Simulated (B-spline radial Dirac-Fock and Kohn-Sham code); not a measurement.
Form factor and incoherent scattering function of Pu⁵⁺

System: the Pu⁵⁺ ion in the configuration [Rn] 5f3.

Input file task.json (cfg lists n, l and occupation; rrms is the nuclear radius in fm):

```json
{"items": [{
  "Z": 94,
  "q": 5,
  "cfg": [[1, 0, 2], [2, 0, 2], [2, 1, 6], [3, 0, 2], [3, 1, 6], [3, 2, 10], [4, 0, 2], [4, 1, 6], [4, 2, 10], [4, 3, 14], [5, 0, 2], [5, 1, 6], [5, 2, 10], [5, 3, 3], [6, 0, 2], [6, 1, 6]],
  "A": 244,
  "rrms": 5.8948,
  "do": ["scatter"],
  "s": [0.0, 0.05, 0.1, 0.15, 0.2, 0.25, 0.3, 0.35, 0.4, 0.45, 0.5, 0.6, 0.7, 0.8, 0.9, 1.0, 1.1, 1.2, 1.4, 1.6, 1.8, 2.0, 2.5, 3.0, 3.5, 4.0, 5.0, 6.0],
  "pz": [0, 0.1, 0.2, 0.3, 0.4, 0.5, 0.6, 0.8, 1.0, 1.2, 1.4, 1.6, 1.8, 2.0, 2.5, 3.0, 4.0, 5.0, 7.0, 10.0, 15.0, 20.0, 30.0, 40.0, 60.0, 100.0],
  "hv_scatter": [1000, 2000, 5000, 8047.8, 30000, 50000, 200000, 1000000]
}]}
```

Run with: `python xray_run.py task.json out`

Method: relativistic Hartree-Fock (Dirac-Fock) wave functions, averaged over the configuration. Computed with a radial B-spline solver. f₀ is the Fourier transform of the spherical electron density, S the Waller-Hartree incoherent function, and s = sin θ/λ. The electron scattering factor follows from the Mott-Bethe formula f_e = 0.023934 Å⁻¹·(Z − f₀)/s².

| s (Å⁻¹) | f₀ | S | f_e (Å) |
| --- | --- | --- | --- |
| 0 | 89.000 | 0.000 | – |
| 0.05 | 88.212 | 0.786 | 55.413 |
| 0.1 | 85.976 | 2.854 | 19.205 |
| 0.15 | 82.632 | 5.576 | 12.092 |
| 0.2 | 78.624 | 8.438 | 9.200 |
| 0.25 | 74.375 | 11.224 | 7.515 |
| 0.3 | 70.206 | 13.901 | 6.328 |
| 0.35 | 66.305 | 16.449 | 5.411 |
| 0.4 | 62.743 | 18.827 | 4.676 |
| 0.45 | 59.516 | 21.013 | 4.076 |
| 0.5 | 56.582 | 23.033 | 3.582 |
| 0.6 | 51.402 | 26.761 | 2.832 |
| 0.7 | 46.908 | 30.262 | 2.300 |
| 0.8 | 42.963 | 33.557 | 1.909 |
| 0.9 | 39.499 | 36.619 | 1.610 |
| 1 | 36.453 | 39.439 | 1.377 |
| 1.1 | 33.752 | 42.003 | 1.192 |
| 1.2 | 31.328 | 44.301 | 1.042 |
| 1.4 | 27.104 | 48.197 | 0.817 |
| 1.6 | 23.554 | 51.452 | 0.659 |
| 1.8 | 20.634 | 54.350 | 0.542 |
| 2 | 18.326 | 57.018 | 0.453 |
| 2.5 | 14.684 | 62.896 | 0.304 |
| 3 | 12.593 | 67.613 | 0.216 |
| 3.5 | 10.846 | 71.155 | 0.162 |
| 4 | 9.197 | 73.799 | 0.127 |
| 5 | 6.655 | 77.538 | 0.084 |
| 6 | 5.299 | 80.132 | 0.059 |

f₀ starts at the number of electrons, 89, and has fallen to half at s ≈ 0.76 Å⁻¹. The sum of ⟨r²⟩ over the electrons is 43.38 bohr². For an ion f_e diverges as s goes to zero, because of the net charge.
